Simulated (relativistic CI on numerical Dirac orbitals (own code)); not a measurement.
## Sensitivity of the levels of Mc54+ to α and to the nuclear radius

Computed by Dirac-Coulomb-Breit CI, orbitals from a KLI potential per configuration, derivatives by finite differences, unscaled Slater integrals, QED left out (own radial code, finite nucleus).

CI space (outside the closed core [Kr] 4d10): 4f14 5s, 4f14 5p, 4f14 5d, 4f13 5s2, 4f14 5f, 4f12 5s 5p2, 4f13 5s 5p, 4f13 5p2. Levels of other configurations are missing.

With x = (α/α₀)² − 1 an excitation energy changes as ω = ω₀ + qx; K = 2q/ω₀ is the relative enhancement. Terms are leading LS components, so labels can repeat. The field-shift factor is F = δν/δ⟨r²⟩ for the transition from the lowest level.

Lowest level 4f14 5s 2S_1/2.

```
             Level  ω₀ (cm⁻¹)    q (cm⁻¹)  F (GHz/fm²)
   4f14 5p 2P°_1/2     989073      189500       -37100
  4f13 5s2 2F°_7/2    3390353   -6.46e+06        50400
   4f14 5p 2P°_3/2    3699669   5.148e+06       -49100
  4f13 5s2 2F°_5/2    3742075  -6.143e+06        50600
 4f13 5s 5p 4D_7/2    4272899  -6.304e+06        13600
 4f13 5s 5p 2G_9/2    4343074  -6.283e+06        13500
 4f13 5s 5p 2G_7/2    4345868  -6.274e+06        13400
 4f13 5s 5p 2D_5/2    4349891  -6.277e+06        13400
 4f13 5s 5p 4G_5/2    4626952  -5.985e+06        13800
 4f13 5s 5p 2G_7/2    4696934  -5.964e+06        13600
 4f13 5s 5p 2D_5/2    4703297  -5.951e+06        13600
 4f13 5s 5p 4F_3/2    4706956  -5.944e+06        13600
    4f14 5d 2D_3/2    5164210   5.258e+06       -48900
  4f13 5p2 2F°_7/2    5380413  -6.083e+06       -23700
    4f14 5d 2D_5/2    5613163   5.761e+06       -48900
  4f13 5p2 2F°_5/2    5738527  -5.759e+06       -23600
4f13 5s 5p 4G_11/2    7006580  -1.262e+06          975
 4f13 5s 5p 2D_3/2    7025606  -1.249e+06          897
 4f13 5s 5p 4D_5/2    7031126  -1.253e+06          929
 4f13 5s 5p 2F_7/2    7040067  -1.256e+06          947
 4f13 5s 5p 4F_9/2    7041298  -1.256e+06          949
 4f13 5s 5p 2G_9/2    7141078  -1.316e+06         1560
 4f13 5s 5p 2D_5/2    7141105  -1.316e+06         1570
```

At this charge energies of transitions that change n are usually good to better than 1 %, and those within a shell (Δn = 0) to a few per cent.

Question: Which transition from the lowest level has the largest |K|?

Answer: 4f13 5s2 2F°_7/2 at 3390353 cm⁻¹, K = -3.81.
